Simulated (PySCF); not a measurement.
BO, charge +1, singlet, at a GFN2-xTB geometry (a state made from the parent by changing its charge). Only the closed-shell singlet was run; a triplet lies close in energy, so this need not be the ground state.

Input for PySCF:
```python
from pyscf import gto, scf, dft, solvent

mol = gto.Mole()
mol.atom = '''
    B    -0.000000   -0.000000   -0.704565
    O     0.000000    0.000000    0.440353
'''
mol.basis = 'def2-tzvp'
mol.charge = 1
mol.spin = 0
mol.verbose = 4
mol.build()

mf = dft.RKS(mol)
mf.xc = 'pbe'
mf = mf.ddCOSMO()
mf.with_solvent.eps = 2.3741
mf.kernel()
mf.analyze()
```

Problem. What does this run give for the number of basis functions, total energy, nuclear repulsion energy, HOMO energy, HOMO-LUMO gap?

Solution. 
- number of basis functions: 62
- total energy: -99.5381 Eh
- nuclear repulsion energy: 18.4879 Eh
- HOMO energy: -15.36 eV
- HOMO-LUMO gap: 2.00 eV
